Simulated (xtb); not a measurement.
xtb input:

```bash
xtb mol.xyz --gfn 1 --opt tight --chrg 0 --uhf 0
```
mol.xyz:
```
6

Al    -0.00121496    -0.01498404     1.29421651
Al     0.00121496     0.01498404    -1.29421651
H      1.34717406    -0.03150224     2.13754455
H     -1.35118512    -0.01796590     2.13516815
H      0.00875948     1.37382376    -2.12073067
H     -0.00474843    -1.32435563    -2.15198203
```

Which total energy does the run end on?

-4.67232 Eh (GFN1-xTB).
